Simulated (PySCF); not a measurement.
Isomers of C4H12BP, from PBE0-D3(BJ)/def2-SVP geometry optimisation, gas phase in PySCF 2.14.0. One conformer each, no zero-point energy, no frequencies.

Question: Which is lower in electronic energy at this level?
A. `[CH3:1][C:2]([CH3:3])([CH3:4])[BH:5][PH2:6]` with C2–B5–P6–H -48° and -151°: A = 4299, B = 1542, C = 1515 MHz, dipole 0.85 D
B. `[CH3:1][CH2:2][CH2:3][B:4]([CH3:5])[PH2:6]` with C1–C2–C3–B4 -176°, C2–C3–B4–C5 20°, C3–B4–P6–H -138° and -38°: A = 5009, B = 1189, C = 995.7 MHz, dipole 1.32 D

Answer: B. That is `CCCB(C)P`, 12.6 kcal/mol below the other.

```tsv
SMILES	mapped SMILES	E (Eh)	relative (kcal/mol)	relative (kJ/mol)	dipole (D)
CCCB(C)P	[CH3:1][CH2:2][CH2:3][B:4]([CH3:5])[PH2:6]	-525.27237	0.0	0.0	1.32
CC(C)(C)BP	[CH3:1][C:2]([CH3:3])([CH3:4])[BH:5][PH2:6]	-525.25234	12.6	52.6	0.85
```

Timing: of two timed runs behind this (PBE0-D3(BJ)/def2-SVP geometry optimisation; inputs of 18 atoms), the shorter took 2 min of wall time and the longer 2.8 min, on one thread of Arm Neoverse N1. The hosts were shared, so the times are rough.
